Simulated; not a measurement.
A set of 12 reactions (ligand exchange), with CCSD(T)/CBS values in kJ/mol:

```json
{"reaction": "`[OH][GeH2][SH]` + `NCF` → `[OH][GeH2][NH]CF` + H₂S", "ΔE": "33.0"}
{"reaction": "`N[SiH](F)[O][SbH2]` + `CC(=N)O` → `C/C(O)=[N]\\[SbH2]` + `N[SiH](O)F`", "ΔE": "29.8"}
{"reaction": "`C[SiH](F)S[SiH](O)O` + HBr → `C[SiH](F)Br` + `O[SiH](O)S`", "ΔE": "-21.6"}
{"reaction": "`N[Si](N)(O)[SiH3]` + `BOCO` → `BOCO[SiH3]` + `N[SiH](N)O`", "ΔE": "-92.2"}
{"reaction": "`C=N[C](=C)[GeH3]` + `[SH][GeH3]` → `[GeH3][S][GeH3]` + `C=CN=C`", "ΔE": "-67.4"}
{"reaction": "`N#[C][GeH]([F])[F]` + HCl → `[F][GeH]([F])[Cl]` + `C#N`", "ΔE": "-67.7"}
{"reaction": "`BC1=C(C)S1` + `CCN[SiH2]Cl` → `BN(CC)[SiH2]Cl` + `CC1=CS1`", "ΔE": "-66.0"}
{"reaction": "`C[Se][GeH2][F]` + HI → `[F][GeH2][I]` + `C[SeH]`", "ΔE": "-17.2"}
{"reaction": "`O[SiH2]C#[C][GeH2][OH]` + `O[SiH2]O` → `O[SiH2][O][GeH2][OH]` + `C#C[SiH2]O`", "ΔE": "-34.9"}
{"reaction": "`O=C=[N][InH][Cl]` + HCl → `[Cl][InH][Cl]` + `N=C=O`", "ΔE": "-47.0"}
{"reaction": "`COB(F)[CH2][AlH2]` + `CBN` → `CB[NH][AlH2]` + `COB(C)F`", "ΔE": "-60.3"}
{"reaction": "`F[SiH](F)[NH][GeH3]` + NH₃ → `N[SiH](F)F` + `[NH2][GeH3]`", "ΔE": "15.9"}
```

Program: an electronic-structure code. Geometries: PBE0-D4/def2-TZVP. ΔE: electronic, gas phase. CBS: MP2 limit from def2 TZ/QZ plus the TZ coupled-cluster correction, frozen cores. This one scheme is used for every species. Functionals use def2-TZVPP. B3LYP here is the variant with VWN-RPA as its local correlation; programs differ in this. Elements past krypton have def2 core potentials. For Br, Ge, I, In, Sb, Se outer-core shells are correlated without core-valence functions, which leaves a few kJ/mol of doubt a bond. Scalar relativity is left out up to krypton. Each species was taken in one conformer, which may not be the lowest. Close contacts that the SMILES don't draw, and that count in the energies: H···Al 1.95 Å in `CB[NH][AlH2]`.

(1) Give the mean, mean absolute and largest difference (level minus CCSD(T)/CBS, kJ/mol) for: PBE-D4, r2SCAN-D4, B3LYP-D4, ωB97X-V, ωB97M-V, B2PLYP, PBE, r2SCAN, PBE0, MP2/def2-TZVPP, SCS-MP2/def2-TZVPP, CCSD(T)/def2-TZVPP, MP2/def2-QZVPP, HF/CBS(def2). (Best estimate.)

The largest T1 diagnostic in the set is 0.018, for `BC1=C(C)S1` (customary mark 0.02).

CCSD(T)/CBS is a level of theory with its own doubt, and the functionals carry their triple-zeta basis error, so these figures describe this set and don't rank the functionals.

## Answers

(1) The calculation gave: 
| level | mean | mean absolute | largest |
| --- | --- | --- | --- |
| PBE-D4 | 5.5 | 9.0 | 30.0 |
| r2SCAN-D4 | 1.7 | 6.4 | 28.0 |
| B3LYP-D4 | 1.6 | 4.9 | 18.4 |
| ωB97X-V | -0.3 | 2.7 | -5.3 |
| ωB97M-V | -0.6 | 2.6 | -7.0 |
| B2PLYP | -0.3 | 3.9 | 14.1 |
| PBE | 4.5 | 9.3 | 32.6 |
| r2SCAN | 1.4 | 6.6 | 28.7 |
| PBE0 | 2.0 | 7.6 | 19.0 |
| MP2/def2-TZVPP | -0.3 | 2.6 | -8.0 |
| SCS-MP2/def2-TZVPP | -1.1 | 2.7 | -12.1 |
| CCSD(T)/def2-TZVPP | 1.1 | 1.8 | 5.2 |
| MP2/def2-QZVPP | -1.1 | 2.2 | -8.7 |
| HF/CBS(def2) | -6.1 | 11.0 | -26.8 |

Wall times of runs on species here (2 to 15 atoms): PBE-D4/def2-TZVPP single point (47 runs), 0.2 to 10 s each on 2 to 4 threads, plus one NVIDIA H100 GPU for 4 of the runs; B3LYP-D4/def2-TZVPP single point (47 runs), 0.25 to 9.1 s each on 2 to 4 threads, plus one NVIDIA H100 GPU for 4 of the runs; wB97X-V/def2-TZVPP single point (47 runs), 0.45 to 23 s each on 2 to 4 threads, plus one NVIDIA H100 GPU for 4 of the runs; wB97M-V/def2-TZVPP single point (47 runs), 0.7 to 23 s each on 2 to 4 threads, plus one NVIDIA H100 GPU for 4 of the runs; PBE0-D4/def2-TZVP relaxation (47 runs), 0.6 s to 2.3 min each on 2 to 4 threads, plus one NVIDIA H100 GPU for 5 of the runs; PBE0-D4/def2-TZVP vibrational analysis (38 runs), 1.5 s to 7.9 min each on 2 to 4 threads. They ran on various AMD EPYC, Arm Neoverse and Intel Xeon processors (where recorded). Some hosts and some GPUs were shared, and the program was a development build.
